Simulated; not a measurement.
The structure below was handed to an optimiser as a first guess. [SnO(OH)]+, start shape: bent 120.

```xyz
4

Sn     0.6762     0.0000    -0.5878
O      2.2390     0.0000     0.3145
O     -1.0603     0.0000     0.4148
H     -1.8549     0.0000    -0.1416
```
Charge +1, spin multiplicity 1.

Problem. Describe the outcome of relaxing it with PBE-D3(BJ)/def2-TZVP with def2 ECPs, restricted.

Solution. After 8 energy evaluations the energy has fallen by 15.3 kcal/mol and the intended bonds are there, in a shape that is bent, 171°. The end point (Cs): minimum.

Final geometry:
Bond lengths (Å): Sn1–O2 1.797, Sn1–O3 1.904, O3–H4 0.986; angles (°): O2–Sn1–O3 170.8, Sn1–O3–H4 115.0.

Bonds are judged by distance (1.2 times the sum of covalent radii, 1.32 for bridging hydrogen, 1.5 where pieces are held stiffly; atoms across a flat four-ring of two O, N, S or halogen bridges, and doubly bridged s-block atoms, are not joined).
